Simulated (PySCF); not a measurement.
**Substituent chemical shifts**

Parent skeleton `[CH2:1]=[C:2]([F:3])[SiH:4]1[SiH2:5][O:6][SiH2:7]1`; one hydrogen on atom 4 is replaced by X. Hydrogens on one atom are averaged.

PySCF calculation with coordinates at the GFN2-xTB level and shielding tensors at PBE0/pcSseg-1 (GIAO); in vacuum, relativity neglected, one averaged value for each set of equivalent atoms, a single conformation.

Referencing at the same level of theory: ¹³C (σref 186.93), ²⁹Si (σref 349.16), ¹H (σref 31.72) vs TMS; ¹⁹F (σref 170.95) against CFCl3; ¹⁷O (σref 336.08) vs H2O.

Parent (X = H): C1 115.1, C2 179.5, F3 -87.4, Si4 -11.2, Si5/Si7 5.0, O6 64.6, H(C1) 5.37, H(Si5)/H(Si7) 5.98 ppm. Effects are Δδ = δ(X) − δ(H), positive for deshielding.

Known members:
```csv
X,C1,C2,F3,Si4,Si5/Si7,O6,H(C1),H(Si5)/H(Si7)
isopropenyl,+0.2,+0.4,+5.1,+28.9,-0.2,-2.9,+0.10,+0.02
vinyl,-2.6,+1.2,-1.7,+20.6,+3.0,-1.5,+0.10,+0.00
CH2SiH3,-2.8,+3.7,-2.0,+30.8,-1.7,-6.0,-0.03,+0.01
OCHO,+0.2,-2.1,-17.3,+48.6,+3.0,-12.4,+0.40,+0.02
```

Four more derivatives gave (Δδ, ppm):
```json
{"compound": "1", "C1": "-1.9", "C2": "+0.9", "F3": "-23.0", "Si4": "+41.9", "Si5/Si7": "+3.1", "O6": "-11.9", "H(C1)": "+0.24", "H(Si5)/H(Si7)": "-0.06"}
{"compound": "2", "C1": "+3.7", "C2": "-1.0", "F3": "-7.6", "Si4": "+36.8", "Si5/Si7": "+4.0", "O6": "+2.0", "H(C1)": "+0.40", "H(Si5)/H(Si7)": "+0.01"}
{"compound": "3", "C1": "-3.1", "C2": "+1.8", "F3": "-2.7", "Si4": "+37.0", "Si5/Si7": "+0.6", "O6": "-8.8", "H(C1)": "-0.01", "H(Si5)/H(Si7)": "-0.04"}
{"compound": "4", "C1": "-1.2", "C2": "-1.1", "F3": "-22.9", "Si4": "+49.6", "Si5/Si7": "+3.8", "O6": "-11.9", "H(C1)": "+0.36", "H(Si5)/H(Si7)": "-0.10"}
```

**Question.** Their substituents are C2H5, CH2F, OH, OSiH3. Which is which?

**Answer.** 1: X = OSiH3 (C=C(F)[Si]1(O[SiH3])[SiH2]O[SiH2]1); 2: X = CH2F (C=C(F)[Si]1(CF)[SiH2]O[SiH2]1); 3: X = C2H5 (C=C(F)[Si]1(CC)[SiH2]O[SiH2]1); 4: X = OH (C=C(F)[Si]1(O)[SiH2]O[SiH2]1).

Unscaled 19F shifts against computed CFCl3 carry errors that often reach 10 to 50 ppm. Experimental scales use liquid or dissolved standards, which lie at an offset from isolated H2O (liquid H2O: subtract about 36 ppm).

Run times: 9 timed runs behind this (PBE0/pcSseg-1 NMR shielding; inputs of 14 to 21 atoms) took 37 s to 2.3 min of wall time each (median 97 s), on one thread of Arm Neoverse N1 or Arm Neoverse V1. The hosts were shared with other jobs, which can slow a run.
